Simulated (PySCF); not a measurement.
Isomers of C4H9NOSi2.

All values: B3LYP/def2-SVPD (PySCF) at GFN2-xTB geometries, gas phase, one conformer each. Core orbitals are frozen in the response; Δα² is half the sum of the squared differences of the principal polarisabilities.

Problem. Rank by HOMO energy, lowest first.
A. `[N:1]#[C:2][C@H:3]1[CH2:4][CH2:5][SiH2:6][O:7][SiH2:8]1` with C2–C3–C4–C5 57°, C3–C4–C5–Si6 67°, C4–C5–Si6–O7 -34°, C5–Si6–O7–Si8 6°
B. `[N:1]#[C:2][Si@H:3]1[CH2:4][CH2:5][SiH2:6][O:7][CH2:8]1` with C2–Si3–C4–C5 168°, Si3–C4–C5–Si6 -56°, C4–C5–Si6–O7 49°, C5–Si6–O7–C8 -47°
C. `[N:1]#[C:2][CH2:3][SiH2:4][CH2:5][SiH2:6][CH:7]=[O:8]` with C2–C3–Si4–C5 54°, C3–Si4–C5–Si6 -162°, Si4–C5–Si6–C7 -24°, C5–Si6–C7–O8 13°
D. `[N:1]#[C:2][C@H:3]1[CH2:4][O:5][SiH2:6][CH2:7][SiH2:8]1` with C2–C3–C4–O5 -176°, C3–C4–O5–Si6 -63°, C4–O5–Si6–C7 47°, O5–Si6–C7–Si8 -36°
E. `[CH2:1]=[CH:2][CH2:3][O:4][Si@@H:5]([SiH3:6])[C:7]#[N:8]` with C1–C2–C3–O4 -132°, C2–C3–O4–Si5 176°, C3–O4–Si5–Si6 -174°
F. `[CH:1]#[C:2][Si@:3]([NH2:4])([CH:5]=[CH2:6])[SiH2:7][OH:8]` with C2–Si3–N4–H 71° and -66°, C2–Si3–C5–C6 -98°, C2–Si3–Si7–O8 54°, Si3–Si7–O8–H -176°

Solution. D (-8.13 eV), A (-7.93 eV), E (-7.78 eV), B (-7.58 eV), C (-7.36 eV), F (-7.20 eV).

Problem. Rank by polarisability anisotropy Δα, highest first.
A. `[CH2:1]=[CH:2][CH2:3][O:4][Si@@H:5]([SiH3:6])[C:7]#[N:8]` with C1–C2–C3–O4 -132°, C2–C3–O4–Si5 176°, C3–O4–Si5–Si6 -174°
B. `[N:1]#[C:2][C@H:3]1[CH2:4][CH2:5][SiH2:6][O:7][SiH2:8]1` with C2–C3–C4–C5 57°, C3–C4–C5–Si6 67°, C4–C5–Si6–O7 -34°, C5–Si6–O7–Si8 6°
C. `[N:1]#[C:2][CH2:3][SiH2:4][CH2:5][SiH2:6][CH:7]=[O:8]` with C2–C3–Si4–C5 54°, C3–Si4–C5–Si6 -162°, Si4–C5–Si6–C7 -24°, C5–Si6–C7–O8 13°
D. `[CH2:1]=[CH:2][CH2:3][Si@H:4]([C:5]#[N:6])[O:7][SiH3:8]` with C1–C2–C3–Si4 108°, C2–C3–Si4–C5 173°, C3–Si4–O7–Si8 59°
E. `[CH:1]#[C:2][Si@:3]([NH2:4])([CH:5]=[CH2:6])[SiH2:7][OH:8]` with C2–Si3–N4–H 71° and -66°, C2–Si3–C5–C6 -98°, C2–Si3–Si7–O8 54°, Si3–Si7–O8–H -176°
F. `[CH2:1]=[CH:2][SiH2:3][C@@H:4]([C:5]#[N:6])[O:7][SiH3:8]` with C1–C2–Si3–C4 -14°, C2–Si3–C4–C5 60°, Si3–C4–O7–Si8 172°

Solution. D (5.68 Å³), C (5.18 Å³), F (4.69 Å³), A (4.20 Å³), E (2.91 Å³), B (1.86 Å³).

Problem. Rank by mean static polarisability, highest first.
A. `[CH:1]#[C:2][Si@:3]([NH2:4])([CH:5]=[CH2:6])[SiH2:7][OH:8]` with C2–Si3–N4–H 71° and -66°, C2–Si3–C5–C6 -98°, C2–Si3–Si7–O8 54°, Si3–Si7–O8–H -176°
B. `[CH2:1]=[CH:2][CH2:3][Si@H:4]([C:5]#[N:6])[O:7][SiH3:8]` with C1–C2–C3–Si4 108°, C2–C3–Si4–C5 173°, C3–Si4–O7–Si8 59°
C. `[N:1]#[C:2][CH2:3][SiH2:4][CH2:5][SiH2:6][CH:7]=[O:8]` with C2–C3–Si4–C5 54°, C3–Si4–C5–Si6 -162°, Si4–C5–Si6–C7 -24°, C5–Si6–C7–O8 13°
D. `[N:1]#[C:2][Si@H:3]1[CH2:4][CH2:5][SiH2:6][O:7][CH2:8]1` with C2–Si3–C4–C5 168°, Si3–C4–C5–Si6 -56°, C4–C5–Si6–O7 49°, C5–Si6–O7–C8 -47°
E. `[N:1]#[C:2][C@H:3]1[CH2:4][CH2:5][SiH2:6][O:7][SiH2:8]1` with C2–C3–C4–C5 57°, C3–C4–C5–Si6 67°, C4–C5–Si6–O7 -34°, C5–Si6–O7–Si8 6°

Solution. A (16.57 Å³), C (15.77 Å³), B (15.51 Å³), D (14.96 Å³), E (14.39 Å³).

All values together:

```
                     SMILES  μ (D)  HOMO (eV)  LUMO (eV)  α (Å³)  Δα (Å³)
C=C[SiH2][C@@H](C#N)O[SiH3]   3.07      -8.03      -1.01   15.68     4.69
      N#C[Si@H]1CC[SiH2]OC1   3.40      -7.58      -0.78   14.96     5.23
  N#C[C@H]1CC[SiH2]O[SiH2]1   3.78      -7.93      -0.52   14.39     1.86
  N#C[C@H]1CO[SiH2]C[SiH2]1   4.21      -8.13      -0.39   15.05     5.53
    C=CCO[Si@@H]([SiH3])C#N   3.49      -7.78      -1.41   16.40     4.20
     C=CC[Si@H](C#N)O[SiH3]   3.61      -7.42      -1.11   15.51     5.68
    C#C[Si@](N)(C=C)[SiH2]O   0.73      -7.20      -0.92   16.57     2.91
       N#CC[SiH2]C[SiH2]C=O   4.45      -7.36      -2.37   15.77     5.18
```

Conformers: `[CH2:1]=[CH:2][SiH2:3][C@@H:4]([C:5]#[N:6])[O:7][SiH3:8]` with C1–C2–Si3–C4 -14°, C2–Si3–C4–C5 60°, Si3–C4–O7–Si8 172°; `[N:1]#[C:2][Si@H:3]1[CH2:4][CH2:5][SiH2:6][O:7][CH2:8]1` with C2–Si3–C4–C5 168°, Si3–C4–C5–Si6 -56°, C4–C5–Si6–O7 49°, C5–Si6–O7–C8 -47°; `[N:1]#[C:2][C@H:3]1[CH2:4][CH2:5][SiH2:6][O:7][SiH2:8]1` with C2–C3–C4–C5 57°, C3–C4–C5–Si6 67°, C4–C5–Si6–O7 -34°, C5–Si6–O7–Si8 6°; `[N:1]#[C:2][C@H:3]1[CH2:4][O:5][SiH2:6][CH2:7][SiH2:8]1` with C2–C3–C4–O5 -176°, C3–C4–O5–Si6 -63°, C4–O5–Si6–C7 47°, O5–Si6–C7–Si8 -36°; `[CH2:1]=[CH:2][CH2:3][O:4][Si@@H:5]([SiH3:6])[C:7]#[N:8]` with C1–C2–C3–O4 -132°, C2–C3–O4–Si5 176°, C3–O4–Si5–Si6 -174°; `[CH2:1]=[CH:2][CH2:3][Si@H:4]([C:5]#[N:6])[O:7][SiH3:8]` with C1–C2–C3–Si4 108°, C2–C3–Si4–C5 173°, C3–Si4–O7–Si8 59°; `[CH:1]#[C:2][Si@:3]([NH2:4])([CH:5]=[CH2:6])[SiH2:7][OH:8]` with C2–Si3–N4–H 71° and -66°, C2–Si3–C5–C6 -98°, C2–Si3–Si7–O8 54°, Si3–Si7–O8–H -176°; `[N:1]#[C:2][CH2:3][SiH2:4][CH2:5][SiH2:6][CH:7]=[O:8]` with C2–C3–Si4–C5 54°, C3–Si4–C5–Si6 -162°, Si4–C5–Si6–C7 -24°, C5–Si6–C7–O8 13°.

Timing: 8 timed runs behind this (TDDFT B3LYP/def2-SVPD; inputs of 17 atoms) took 56 s to 2.8 min of wall time each (median 99 s), on one thread of various Arm Neoverse and Intel Xeon processors. The hosts were shared with other jobs.
